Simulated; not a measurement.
The numbers below are computed, except where a source is named.
Species: In. Configuration: [Kr] 4d9 5s2 5p1 6p1 (not the ground configuration). Level of theory: Dirac Kohn-Sham, BP86, spin-unpolarised, spherical densities, point nucleus; open shells fill j = l - 1/2 first (a radial shooting solver on a logarithmic mesh with Libxc functionals).

Normalised radial functions P(r) = r R(r) (large component), r in bohr:

r,5p3/2
0.001028,0.0002
0.001675,0.0005
0.002728,0.0012
0.004444,0.0030
0.007239,0.0074
0.01179,0.0173
0.01937,0.0380
0.03155,0.0727
0.05139,0.1117
0.08372,0.1074
0.1364,-0.0078
0.2222,-0.1667
0.362,-0.0782
0.5897,0.2395
0.9606,0.1599
1.565,-0.3689
2.57,-0.6423
4.186,-0.3899
6.819,-0.0933
11.11,-0.0069
18.1,-0.0001
29.48,0.0000

5p3/2 (empty): eigenvalue -6.867 eV, 3 radial nodes at r = 0.133, 0.410, 1.13 bohr, <r> = 3.02 bohr, 90 % of the charge inside 4.53 bohr.

Cost: the calculation behind this needed 0.16 s on one thread (processor not recorded).
